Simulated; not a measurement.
Reactions of C3H8SSi, SMILES `C=C(C)S[SiH3]`.

Computed with an electronic-structure code on PBE0-D4/def2-TZVP structures; ΔE is electronic, products minus reactants. CCSD(T)/CBS is the MP2 limit (def2-TZVPP, def2-QZVPP) plus CCSD(T) − MP2 in def2-TZVPP, frozen cores. This one scheme is used for every species. Triplets are unrestricted, without spin–orbit coupling. For Ge outer-core shells are correlated without core-valence functions, which leaves a few kJ/mol of doubt a bond. Scalar relativity is left out up to krypton. One conformer a species, not always the lowest.

Q: Order these by ΔE at CCSD(T)/CBS, lowest first. (Estimate.)
A. `C=C(C)S[SiH3]` → `C=CS[SiH2]C`
B. `C=C(C)S[SiH3]` → `C[SiH2]CC=S`
C. `C=C(C)S[SiH3]` + H–F → `C=C(F)S[SiH3]` + CH₄
D. `C=C(C)S[SiH3]` + `C[O][Ge]([OH])([O]C)[O]C` → `C[O][Ge]([O]C)([O]C)[O]C` + `C=CS[SiH3]`
E. `C=C(C)S[SiH3]` → `C=CS[SiH3]` + `[CH2]` (triplet)

A: A (-31.4 kJ/mol), B (+13.1 kJ/mol), C (+46.6 kJ/mol), D (+71.7 kJ/mol), E (+450.8 kJ/mol).

Largest T1 diagnostic: 0.015, for `C[SiH2]CC=S`.

Wall times of runs on species here: PBE0-D4/def2-TZVP vibrational analysis (6 runs), 1.2 s to 3.6 min each. They ran on 2 to 4 threads of AMD EPYC 7R13 or Arm Neoverse V2 (where recorded). Some shared hosts; development build.
